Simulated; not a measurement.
Isolated molecules relaxed with PBE0-D4/def2-TZVP; ΔE leaves out vibrations. CCSD(T)/CBS is the MP2 limit (def2-TZVPP, def2-QZVPP) plus CCSD(T) − MP2 in def2-TZVPP, frozen cores. This one scheme is used for every species. Functionals use def2-TZVPP. B3LYP here is the variant with VWN-RPA as its local correlation; programs differ in this. For Se outer-core shells are correlated without core-valence functions, which leaves a few kJ/mol of doubt a bond. Scalar relativity is left out up to krypton. One conformer a species, not always the lowest.

Consider the ligand exchange at the Si–Se bond: `C[Se][SiH](O)F` + `BO` → `BO[SiH](O)F` + `C[SeH]`.

```tsv
level	ΔE (kcal/mol)	difference from CCSD(T)/CBS
PBE-D4	-5.4	4.4
r2SCAN-D4	-9.1	0.7
PBE0-D4	-7.2	2.6
B3LYP-D4	-9.9	-0.1
ωB97X-V	-9.9	-0.1
ωB97M-V	-9.8	0.0
B2PLYP	-11.0	-1.2
PBE	-6.2	3.6
r2SCAN	-9.3	0.5
PBE0	-8.0	1.8
B3LYP	-11.3	-1.5
HF/def2-TZVPP	-16.5	-6.7
MP2/def2-TZVPP	-9.7	0.1
SCS-MP2/def2-TZVPP	-11.2	-1.4
CCSD/def2-TZVPP	-11.9	-2.1
CCSD(T)/def2-TZVPP	-10.8	-1.0
HF/def2-QZVPP	-17.2	-7.4
MP2/def2-QZVPP	-9.4	0.4
SCS-MP2/def2-QZVPP	-11.0	-1.2
HF/CBS(def2)	-17.3	-7.5
MP2/CBS(def2)	-8.7	1.1
CCSD/CBS(def2)	-11.0	-1.2
CCSD(T)/CBS	-9.8	0
```

Largest T1 diagnostic among the species: 0.014.

In def2-TZVPP, CCSD(T) changes the Hartree–Fock value by +5.8 kcal/mol (the triples alone add +1.1 kcal/mol) and MP2 changes it by +6.9 kcal/mol. From PBE to PBE0 (25 % exact exchange), in def2-TZVPP and without D4, ΔE moves by −1.8 kcal/mol.

CCSD(T)/CBS has its own doubt, a few kJ/mol and more with outer-core shells, so smaller differences from it don't rank the levels.

Wall times of runs on species here (5 to 10 atoms): PBE-D4/def2-TZVPP single point (4 runs), 0.75 to 2.9 s each on 2 to 4 threads; B97M-V/def2-TZVPP single point (3 runs), 2.5 to 11 s each on 2 threads; MP2/def2-QZVPP single point (3 runs), 9.5 to 22 s each on 2 to 4 threads; CCSD(T)/def2-TZVPP single point (4 runs), 2.5 s to 3.9 min each on 2 to 4 threads. The processor was Arm Neoverse V2 (where recorded). Some hosts were shared, so the times are rough. The program was a development build.
